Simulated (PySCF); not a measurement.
## Relativistic terms along the 14-electron series

Hartree-Fock calculated with PySCF 2.14 for the closed shells 1s1/2, 2s1/2, 2p1/2, 2p3/2, 3s1/2, 3p1/2, each ion in its own even-tempered s, p basis with a Gaussian nucleus. DC is four-component Dirac-Coulomb; Gaunt and Breit enter at first order (for levels, after relaxing the spinors in their mean field); X2C-1e keeps the bare 1/r₁₂; QED is absent.

```json
{"ion": "Mo²⁸⁺", "E(DC) (hartree)": "-3485.674", "X2C-1e − DC (hartree)": "0.6880", "Gaunt (hartree)": "2.440", "Breit (hartree)": "2.220"}
{"ion": "In³⁵⁺", "E(DC) (hartree)": "-4878.264", "X2C-1e − DC (hartree)": "1.113", "Gaunt (hartree)": "4.033", "Breit (hartree)": "3.667"}
{"ion": "Ba⁴²⁺", "E(DC) (hartree)": "-6528.972", "X2C-1e − DC (hartree)": "1.693", "Gaunt (hartree)": "6.233", "Breit (hartree)": "5.666"}
{"ion": "Yb⁵⁶⁺", "E(DC) (hartree)": "-10672.423", "X2C-1e − DC (hartree)": "3.472", "Gaunt (hartree)": "12.97", "Breit (hartree)": "11.80"}
{"ion": "Pt⁶⁴⁺", "E(DC) (hartree)": "-13602.111", "X2C-1e − DC (hartree)": "4.993", "Gaunt (hartree)": "18.61", "Breit (hartree)": "16.94"}
{"ion": "Fr⁷³⁺", "E(DC) (hartree)": "-17463.349", "X2C-1e − DC (hartree)": "7.343", "Gaunt (hartree)": "26.98", "Breit (hartree)": "24.61"}
{"ion": "Cf⁸⁴⁺", "E(DC) (hartree)": "-23148.402", "X2C-1e − DC (hartree)": "11.59", "Gaunt (hartree)": "41.02", "Breit (hartree)": "37.51"}
{"ion": "Db⁹¹⁺", "E(DC) (hartree)": "-27445.145", "X2C-1e − DC (hartree)": "15.53", "Gaunt (hartree)": "52.85", "Breit (hartree)": "48.45"}
```

**Question.** Estimate the missing row, Eu⁴⁹⁺.

**Answer.** The calculation gives E(DC) (hartree) -8453.624; X2C-1e − DC (hartree) 2.464; Gaunt (hartree) 9.165; Breit (hartree) 8.332.

**Question.** With what power of Z does each term grow between Z = 49 and Z = 105?

**Answer.** X2C-1e − DC: 3.46; Gaunt: 3.38; Breit: 3.39. One-electron relativistic terms scale as Z⁴α² at low Z and faster as Zα grows; two-electron ones (picture change, Gaunt, Breit) as Z³α².

Cost: 9 timed runs behind this needed 54 s to 2.1 min of wall time each (median 71 s), on one thread of various AMD EPYC, Arm Neoverse and Intel Xeon processors. The hosts were shared with other jobs.
